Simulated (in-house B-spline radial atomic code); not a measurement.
Inner levels of actinium as electrons are removed. A shift is the extra binding of the orbital against the neutral atom ([Rn] 6d3/2(1) 7s2). The density at the nucleus is averaged over the nuclear charge. Computed with an all-electron radial atomic-structure program (B-spline basis): Dirac-Hartree-Fock, jj configuration that fills j = l - 1/2 first, finite nuclei.

A number in brackets counts the electrons of a j subshell.

| ion | configuration | shift of 2s1/2 (eV) | shift of 2p1/2 (eV) | shift of 1s1/2 (eV) | radius of 2s1/2 (bohr) | radius of 2p1/2 (bohr) | radius of 1s1/2 (bohr) | Σ<r²> (bohr²) | change of density at nucleus (bohr⁻³) |
| --- | --- | --- | --- | --- | --- | --- | --- | --- | --- |
| Ac58+ | [Ar] 3d10 4s2 4p1/2(1) | 3381.71 | 3396.52 | 3443.72 | 0.059301 | 0.048283 | 0.01433 | 0.78011 | 8270.76 |
| Ac59+ | [Ar] 3d10 4s2 | 3493.6 | 3508.34 | 3570.11 | 0.059285 | 0.048276 | 0.01433 | 0.67797 | 6834.3 |
| Ac60+ | [Ar] 3d10 4s1 | 3600.89 | 3619.33 | 3689.56 | 0.059281 | 0.048264 | 0.014329 | 0.57449 | -16435.8 |
| Ac61+ | [Ar] 3d10 | 3708.99 | 3731.18 | 3810.05 | 0.059275 | 0.048252 | 0.014329 | 0.47254 | -40161.8 |
| Ac62+ | [Ar] 3d3/2(4) 3d5/2(5) | 3908.65 | 3935.64 | 4016.22 | 0.059244 | 0.048233 | 0.014329 | 0.44489 | -38308.9 |
| Ac63+ | [Ar] 3d3/2(4) 3d5/2(4) | 4110.38 | 4142.33 | 4224.76 | 0.059212 | 0.048212 | 0.014329 | 0.41792 | -36425 |
| Ac64+ | [Ar] 3d3/2(4) 3d5/2(3) | 4314.18 | 4351.25 | 4435.68 | 0.059179 | 0.048191 | 0.014329 | 0.39159 | -34509.6 |
| Ac65+ | [Ar] 3d3/2(4) 3d5/2(2) | 4520.04 | 4562.39 | 4648.98 | 0.059146 | 0.04817 | 0.014329 | 0.36589 | -32562.9 |
| Ac66+ | [Ar] 3d3/2(4) 3d5/2(1) | 4727.95 | 4775.76 | 4864.65 | 0.059112 | 0.048147 | 0.01433 | 0.34079 | -30585.1 |
| Ac67+ | [Ar] 3d3/2(4) | 4937.91 | 4991.35 | 5082.7 | 0.059076 | 0.048124 | 0.01433 | 0.31629 | -28575.7 |
| Ac68+ | [Ar] 3d3/2(3) | 5157.1 | 5210.01 | 5312.76 | 0.059035 | 0.048076 | 0.01433 | 0.29352 | -26339.5 |
| Ac69+ | [Ar] 3d3/2(2) | 5378.45 | 5430.87 | 5545.4 | 0.058993 | 0.048027 | 0.01433 | 0.27129 | -24067.3 |
| Ac70+ | [Ar] 3d3/2(1) | 5601.97 | 5653.9 | 5780.64 | 0.05895 | 0.047977 | 0.01433 | 0.24959 | -21759.3 |
| Ac71+ | [Ne] 3s2 3p6 | 5827.64 | 5879.12 | 6018.48 | 0.058905 | 0.047925 | 0.01433 | 0.2284 | -19415 |
| Ac72+ | [Ne] 3s2 3p1/2(2) 3p3/2(3) | 6032.01 | 6092.81 | 6255.54 | 0.058862 | 0.047881 | 0.014328 | 0.20073 | -16834.8 |
| Ac73+ | [Ne] 3s2 3p1/2(2) 3p3/2(2) | 6237.84 | 6308.1 | 6494.61 | 0.058817 | 0.047837 | 0.014327 | 0.1735 | -14224.4 |
| Ac74+ | [Ne] 3s2 3p1/2(2) 3p3/2(1) | 6445.12 | 6524.99 | 6735.67 | 0.058772 | 0.047792 | 0.014326 | 0.1467 | -11583.5 |
| Ac75+ | [Ne] 3s2 3p1/2(2) | 6653.84 | 6743.49 | 6978.73 | 0.058727 | 0.047746 | 0.014324 | 0.12032 | -8912.23 |
| Ac76+ | [Ne] 3s2 3p1/2(1) | 6882.35 | 6971.37 | 7261.18 | 0.058663 | 0.047744 | 0.014321 | 0.09866 | -14493 |
| Ac77+ | [Ne] 3s2 | 7112.52 | 7200.97 | 7546.21 | 0.058599 | 0.047701 | 0.014319 | 0.077373 | -20225.3 |
| Ac78+ | [Ne] 3s1 | 7321.4 | 7424.59 | 7801.24 | 0.058597 | 0.047657 | 0.014318 | 0.053666 | -98602.6 |
| Ac79+ | [He] 2s2 2p6 | 7531.47 | 7649.59 | 8058.09 | 0.058564 | 0.047612 | 0.014317 | 0.030274 | -178253 |
| Ac80+ | [He] 2s2 2p1/2(2) 2p3/2(3) | 7910.98 | 8095.16 | 8618.26 | 0.058362 | 0.04739 | 0.014311 | 0.026095 | -171788 |

Cost: 24 timed runs behind this needed 0.12 to 1.6 s of wall time each (median 0.34 s), on one thread (processor not recorded).
